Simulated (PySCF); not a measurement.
Several structures and their simulated spectra, in scrambled order.

A. `InChI=1S/C5H8N2OSi/c6-1-4-2-9(3-4)5(7)8/h4,9H,2-3H2,(H2,7,8)/t4-,9-`
B. SMILES O(/C(C)=C\C(=O)O)[SiH2]CF
C. `CC/C(C#N)=N\[SiH2]C=O`

Spectrum 1. 1H NMR (400 MHz, computed): δ 5.63 (br s, 1H), 5.43 (s, 1H), 5.20 (m, 2H), 5.18 (m, 2H), 2.08 (s, 3H). 13C{1H} NMR (computed): δ 176.7 (C), 170.9 (C), 103.9 (CH), 78.4 (CH2), 26.2 (CH3).

Spectrum 2. 1H NMR (400 MHz, computed): δ 5.41 (br s, 2H), 5.28 (m, 1H), 3.17 (m, 1H), 2.31 (m, 2H), 1.69 (m, 2H). 13C{1H} NMR (computed): δ 180.1 (C), 129.6 (C), 20.5 (CH), 19.6 (CH2).

Spectrum 3. 1H NMR (400 MHz, computed): δ 12.27 (t, 1H), 5.14 (d, 2H), 2.47 (q, 2H), 1.34 (t, 3H). 13C{1H} NMR (computed): δ 243.6 (CH), 167.7 (C), 119.4 (C), 42.2 (CH2), 13.8 (CH3).

Theoretical values (PySCF): shieldings: GIAO PBE0/pcSseg-1, GFN2-xTB geometry. Non-relativistic, one computed conformer, isolated molecule, rapidly exchanging positions averaged.

δ = σ(ref) − σ, references computed at the same level: 1H and 13C against TMS. Splittings of carbon signals by F and P are missing where no couplings were computed. Where no couplings were computed, multiplicities follow the n + 1 count of equivalent neighbours, and m marks all less simple cases (inequivalent or close neighbours, rings, F or P nearby). Acid and N–H amide carbonyl carbons lie up to 10 ppm further downfield in solution (hydrogen bonding). Shifts are as computed. Against solution values, carbons near 30 ppm lie about +3 ppm off and those near 130 ppm about +5 ppm. Of 1211 compounds with measured shifts, 218 miss one by over three times the rms of a fit or turn the order of signals round; such compounds aren't used in these exercises. OH and NH positions are gas-phase values without hydrogen bonding to other molecules.

Task: Match each spectrum to its structure.

Result: 1–B, 2–A, 3–C.

- Spectrum 1 (B): 5 13C signals; δC 176.7 is an alkene carbon bearing oxygen; δC 170.9 is a carboxylic acid carbon.
- Spectrum 2 (A): 4 13C signals; δC 129.6 is a nitrile carbon; δC 20.5 is an sp3 CH α to a nitrile.
- Spectrum 3 (C): 5 13C signals; δC 119.4 is a nitrile carbon; δC 42.2 is an sp3 CH2.

Time and hardware: 3 timed runs behind this (PBE0/pcSseg-1 NMR shielding; inputs of 17 to 19 atoms) took 39 s to 1.9 min of wall time each, on one thread of various Arm Neoverse and Intel Xeon processors. The hosts were shared with other jobs.
